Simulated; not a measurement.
Values are calculated unless marked as measured or tabulated.
Ionisation of neutral hassium, [Rn] 5f14 6d6 7s2, to Hs+, [Rn] 5f14 6d5 7s2, under several functionals. Scalar-relativistic Kohn-Sham, spin-unpolarised, spherical densities, finite nucleus; a radial shooting solver on a logarithmic mesh with Libxc functionals.

functional                                        E(Hs) (hartree)  Exc (hartree)  IE (eV)  -e(HOMO) (eV)  <r> HOMO (bohr)  IE error (eV)
PW91                                                  -42528.0412      -639.1979    9.591          5.221            2.090         +1.991
PBEsol                                                -42515.6446      -626.9772    9.575          5.199            2.087         +1.975
AM05                                                  -42506.4081      -617.9382    9.539          5.157            2.084         +1.939
BP86                                                  -42528.7485      -639.8963    9.666          5.297            2.089         +2.066
revPBE                                                -42525.9669      -637.1905    9.465          5.101            2.089         +1.865
exchange-only PBE                                     -42518.1177      -629.2236    8.553          4.279            2.119         +0.953
SOGGA                                                 -42514.7673      -626.0936    9.477          5.105            2.087         +1.877
LDA (Slater exchange, Perdew-Zunger correlation)      -42505.1151      -616.5933    9.775          5.389            2.087         +2.175
LDA (Slater exchange, Perdew-Wang correlation)        -42505.0966      -616.5746    9.773          5.386            2.086         +2.173
HCTH/407                                              -42544.4906      -656.4388    9.748          5.349            2.071         +2.148
B86b exchange with PBE correlation                    -42527.5010      -638.6640    9.542          5.176            2.090         +1.942
exchange-only LDA                                     -42493.2533      -604.6288    8.516          4.219            2.112         +0.916

NIST Atomic Spectra Database: 7.6 eV (semi-empirical). Closest: exchange-only LDA. The Delta-SCF values span 1.26 eV, the total energies 51.24 hartree. The highest occupied level is 6d. Spin polarisation and multiplet splitting are left out, so open shells lie too high by an amount that depends on their filling. Spin-orbit splitting is averaged out at the scalar-relativistic level.

Beside tabulated values, note that spin-unpolarised runs miss the spin-polarisation part of the exchange energy of open shells, and scalar-relativistic runs lack spin-orbit coupling.

Time and hardware: 24 timed runs behind this took 0.22 to 0.35 s of wall time each (median 0.31 s), on one thread (processor not recorded).
